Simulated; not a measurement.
Values are calculated unless marked as measured or tabulated.
The thorium ion Th18+, configuration [Xe] 4f14 5d4.

Level of theory: Dirac Kohn-Sham, PBE, spin-unpolarised, spherical densities, point nucleus; open shells are shared between the two j in proportion to 2j + 1 (a radial shooting solver on a logarithmic mesh with Libxc functionals).

Energy parts (hartree):
| part | energy |
|---|---|
| total | -26428.0201 |
| kinetic | 32078.1319 |
| electron-nucleus | -66976.8835 |
| Hartree | 8916.6494 |
| exchange-correlation | -445.9178 |

Orbitals (lengths in bohr, moments of r in powers of bohr):
| orbital | occ. | eigenvalue (hartree) | <r^4> | <r^2> | small-component weight |
|---|---|---|---|---|---|
| 1s1/2 | 2 | -4049.219 | 2.195e-07 | 0.0002780 | 1.21e-01 |
| 2s1/2 | 2 | -760.9437 | 0.00003013 | 0.004112 | 2.84e-02 |
| 2p1/2 | 2 | -733.5617 | 0.00001737 | 0.002848 | 2.85e-02 |
| 2p3/2 | 4 | -607.3093 | 0.00003169 | 0.004016 | 2.43e-02 |
| 3s1/2 | 2 | -200.5084 | 0.001073 | 0.02658 | 9.74e-03 |
| 3p1/2 | 2 | -188.1193 | 0.0009143 | 0.02394 | 9.68e-03 |
| 3p3/2 | 4 | -159.1738 | 0.001418 | 0.03010 | 8.45e-03 |
| 3d3/2 | 4 | -139.4898 | 0.0009026 | 0.02264 | 8.34e-03 |
| 3d5/2 | 6 | -133.5493 | 0.001025 | 0.02428 | 8.03e-03 |
| 4s1/2 | 2 | -60.04166 | 0.02189 | 0.1236 | 3.51e-03 |
| 4p1/2 | 2 | -54.50028 | 0.02242 | 0.1236 | 3.41e-03 |
| 4p3/2 | 4 | -46.99953 | 0.03337 | 0.1513 | 2.94e-03 |
| 4d3/2 | 4 | -38.14828 | 0.03527 | 0.1513 | 2.73e-03 |
| 4d5/2 | 6 | -36.75492 | 0.03937 | 0.1601 | 2.62e-03 |
| 4f5/2 | 6 | -25.14134 | 0.04223 | 0.1543 | 2.28e-03 |
| 4f7/2 | 8 | -24.78202 | 0.04448 | 0.1586 | 2.24e-03 |
| 5s1/2 | 2 | -22.60710 | 0.3575 | 0.5096 | 1.18e-03 |
| 5p1/2 | 2 | -20.41853 | 0.4155 | 0.5464 | 1.10e-03 |
| 5p3/2 | 4 | -18.49106 | 0.5828 | 0.6492 | 9.68e-04 |
| 5d3/2 | 1.6 | -15.14684 | 0.8130 | 0.7584 | 8.30e-04 |
| 5d5/2 | 2.4 | -14.81854 | 0.8849 | 0.7921 | 8.03e-04 |

The highest occupied level is 5d5/2 at -403.23 eV. Summed over all electrons, <r^2> = 13.17 bohr^2, which gives a Langevin (diamagnetic) susceptibility term of -10.4 x 10^-6 cm^3/mol.

Cost: the run behind this needed 0.16 s of wall time on one thread (processor not recorded).
